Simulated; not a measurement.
## Worked example: GaH2I + C3H8O → GaH2(OH) + C3H7I

Species: GaH2I `[GaH2][I]`, singlet; C3H8O (1-propanol) `CCCO`, singlet; GaH2(OH), singlet; C3H7I (1-iodopropane) `CCCI`, singlet. The partners trade I for OH: Ga–I and C–OH bonds give way to Ga–OH and C–I.

Shapes, held fixed at every level: PBE0-D4/def2-TZVP. Flexible molecules stand in one conformer, not always the lowest. Programs: an electronic-structure code. Electronic energies: no zero-point or thermal term.

At CCSD(T)/def2-TZVPP; 1 Eh = 2625.50 kJ/mol:

| species | energy (Eh) |
| --- | --- |
| GaH2I | -2221.839470 |
| C3H8O | -194.040333 |
| GaH2(OH) | -2000.413314 |
| C3H7I | -415.458076 |

Work out ΔE of the reaction at this level.


1. Products less reactants: (-2000.413314) + (-415.458076) − [(-2221.839470) + (-194.040333)] = 0.008413 Eh = +22.1 kJ/mol.

Other levels give +25.9 (B2PLYP/def2-TZVPP) to +57.1 kJ/mol (HF/def2-TZVPP). No measured value is set beside it here. For atoms past krypton def2 sets carry core potentials with scalar relativity. Relativity is left out for Ga. Outer-core shells of Ga, I are correlated, in sets that cover them unevenly. CCSD(T)/def2-TZVPP lies outside the range of all other levels here, so it shouldn't be taken on trust. The median of the other levels is +31.3 kJ/mol.

Run times: 28 timed runs behind this (inputs of 4 to 12 atoms) needed 1.1 s to 3 min of wall time each (median 5.5 s), on 1 to 4 threads of Arm Neoverse V1 or Arm Neoverse V2 (where recorded). Some hosts were shared, so the times are rough. The program was a development build.
